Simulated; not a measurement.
Reaction (formal loss of a carbene): `C[SiH2]NCF` → `[CH]F` + `C[SiH2]N`

Program: an electronic-structure code. Geometries: PBE0-D4/def2-TZVP. ΔE: electronic, gas phase. CCSD(T)/CBS adds triple-zeta CCSD(T) − MP2 to the extrapolated MP2 energy (def2 sets, frozen cores). This one scheme is used for every species. DFT in def2-TZVPP. Each species was taken in one conformer, which may not be the lowest.

`C[SiH2]NCF`:

Z-matrix (Å, degrees):
```
C
Si 1 1.863
H 1 1.093 2 109.5
H 1 1.092 2 111.5 3 118.7
H 1 1.092 2 111.5 3 -119.7
N 2 1.740 1 109.3 3 174.8
H 2 1.491 1 109.0 3 -60.6
H 2 1.488 1 111.9 3 58.1
C 6 1.402 2 124.1 1 43.8
H 6 1.009 2 117.1 1 -164.1
F 9 1.404 6 113.0 2 74.2
H 9 1.093 6 111.3 2 -166.9
H 9 1.093 6 110.6 2 -44.3
```

`[CH]F`:

Z-matrix (Å, degrees):
```
C
F 1 1.301
H 1 1.126 2 102.3
```

`C[SiH2]N`:

Z-matrix (Å, degrees):
```
C
Si 1 1.871
H 1 1.093 2 111.2
H 1 1.094 2 110.5 3 119.8
H 1 1.093 2 111.2 3 -120.4
N 2 1.720 1 116.4 3 60.2
H 2 1.489 1 108.4 3 -179.4
H 2 1.489 1 108.4 3 -60.3
H 6 1.007 2 120.7 1 73.7
H 6 1.007 2 120.7 1 -73.5
```

CCSD(T)/CBS gives +88.0 kcal/mol.

(1) Another level gave +92.9 kcal/mol. Which?
A. ωB97X-V/def2-TZVPP
B. B2PLYP/def2-TZVPP
C. PBE-D4/def2-TZVPP
D. CCSD/def2-TZVPP

Largest T1 diagnostic among the species: 0.018.

## Answers

(1) C. PBE-D4 92.9, ωB97X-V 90.3, CCSD/def2-TZVPP 86.4, B2PLYP 88.2 kcal/mol.

The D4 term adds +2.9 kcal/mol with B3LYP and +1.6 kcal/mol with PBE0; it sums over pairs of atoms, weighted by their polarisabilities, and B3LYP, whose exchange is more repulsive, gets the larger term. In def2-TZVPP, CCSD(T) changes the Hartree–Fock value by +9.5 kcal/mol (the triples alone add +0.8 kcal/mol) and MP2 changes it by +15.8 kcal/mol.

B3LYP here is the variant with VWN-RPA as its local correlation; programs differ in this.

CCSD(T)/CBS has its own doubt, a few kJ/mol and more with outer-core shells, so smaller differences from it don't rank the levels.

Wall-clock times of runs on species here (3 to 13 atoms): PBE0-D4/def2-TZVPP single point (3 runs), 0.71 to 3.6 s each on 2 to 4 threads; wB97X-V/def2-TZVPP single point (3 runs), 1.5 to 9.5 s each on 2 to 4 threads; PBE0-D4/def2-TZVP relaxation (3 runs), 6 to 48 s each on 2 to 4 threads; PBE0-D4/def2-TZVP vibrational analysis (2 runs), 5.5 to 96 s each on 2 threads. The processor was Arm Neoverse V1 (where recorded). Some hosts were shared, so the times are rough. The program was a development build.
